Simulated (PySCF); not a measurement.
PySCF input:

```python
from pyscf import gto, scf, dft

mol = gto.M(
    atom='''
    N    -1.11030711    0.16665959   -0.15104767
    C     0.45712151    0.32590879   -0.04544197
    O     1.08125206   -0.60514346    0.26790685
    H    -1.35273715   -0.80107113    0.08990419
    H    -1.59255276    0.80418571    0.49305279
    H     0.76560723    1.34681413   -0.29461894
    H    -1.44091304    0.36914904   -1.10160728
    ''',
    basis='def2-tzvpd',
    charge=1,
    spin=0,
    verbose=4,
)

mf = dft.RKS(mol, xc='bp86').density_fit(auxbasis='def2-universal-jkfit')
mf.grids.level = 3
mf.conv_tol = 1e-9
mf.max_cycle = 100
mf.max_memory = 1500
mf.kernel()
if not mf.converged:
    mf = mf.newton()
    mf.kernel(mf.make_rdm1())
mf.analyze()
```

Problem. Predict the final energy.

Solution. -170.27232 Eh (BP86/def2-TZVPD).
